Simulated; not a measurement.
Reactions of C₅H₁₂O, SMILES `CCC(C)CO`.

Isolated molecules relaxed with PBE0-D4/def2-TZVP; ΔE leaves out vibrations. CCSD(T)/CBS adds triple-zeta CCSD(T) − MP2 to the extrapolated MP2 energy (def2 sets, frozen cores). This one scheme is used for every species. Functionals use def2-TZVPP. Triplets are unrestricted, without spin–orbit coupling. Elements past krypton have def2 core potentials. For Ga, Sc, Se, Sn outer-core shells are correlated without core-valence functions, which leaves a few kJ/mol of doubt a bond. Scalar relativity is left out up to krypton. One conformer a species, not always the lowest.

```
                                                                reaction  MP2/CBS(def2) (kcal/mol)  r2SCAN-D4 (kcal/mol)  PBE0-D4 (kcal/mol)
                                         `CCC(C)CO` + H₂ → `CCCO` + `CC`                     -11.5                 -13.6               -14.0
                                       `CCC(C)CO` + H₂ → `CC(C)CO` + CH₄                     -15.8                 -17.3               -17.1
    `CCC(C)CO` + `[SiH3][AlH][Cl]` → `[CH3][Al]([SiH3])[Cl]` + `CC(C)CO`                     -12.7                 -13.5               -12.5
                                         `CCC(C)CO` + H₂ → `CCCCO` + CH₄                     -13.8                 -15.6               -15.8
                `CCC(C)CO` + `[GaH2][SeH]` → `C[CH2][GaH][SeH]` + `CCCO`                      -6.7                  -5.3                -5.4
                                     `CCC(C)CO` + H₂O → `CC(O)CO` + `CC`                       9.0                   4.4                 5.5
                                `CCC(C)CO` → `[CH2]` (triplet) + `CCCCO`                     108.8                  99.5               104.2
                                       `CCC(C)CO` + H₂ → `CCC(C)C` + H₂O                     -26.4                 -23.8               -24.8
        `CCC(C)CO` + `[OH][Sc]([F])[F]` → `C[O][Sc]([F])[F]` + `CC(C)CO`                      12.8                  10.1                10.7
`CCC(C)CO` + `[CH3][SnH]([NH2])[OH]` → `C[O][SnH]([CH3])[NH2]` + `CCCCO`                      17.1                  14.5                14.6
```

**Question.** Give the CCSD(T)/CBS values in the same order. (Estimate.)

**Answer.** The program gave: -12.8, -16.5, -12.2, -14.9, -6.1, 7.3, 105.4, -25.8, 11.5, 15.5 kcal/mol.

Largest T1 diagnostic: 0.017, for `[OH][Sc]([F])[F]`.

Wall times of runs on species here (2 to 18 atoms): PBE0-D4/def2-TZVPP single point (19 runs), 0.05 to 21 s each on 2 to 4 threads, plus one NVIDIA H100 GPU for 3 of the runs; r2SCAN-D4/def2-TZVPP single point (19 runs), 0.2 to 22 s each on 2 to 4 threads, plus one NVIDIA H100 GPU for 3 of the runs; PBE0-D4/def2-TZVP relaxation (19 runs), 0.15 to 96 s each on 2 to 4 threads, plus one NVIDIA H100 GPU for 3 of the runs; CCSD(T)/def2-TZVPP single point (19 runs), 0.1 s to 16 min each on 2 to 4 threads, plus one NVIDIA H100 GPU for 3 of the runs; PBE0-D4/def2-TZVP vibrational analysis (13 runs), 0.15 s to 3.7 min each on 2 to 4 threads. They ran on various AMD EPYC, Arm Neoverse and Intel Xeon processors (where recorded). Some hosts and some GPUs were shared, and the program was a development build.
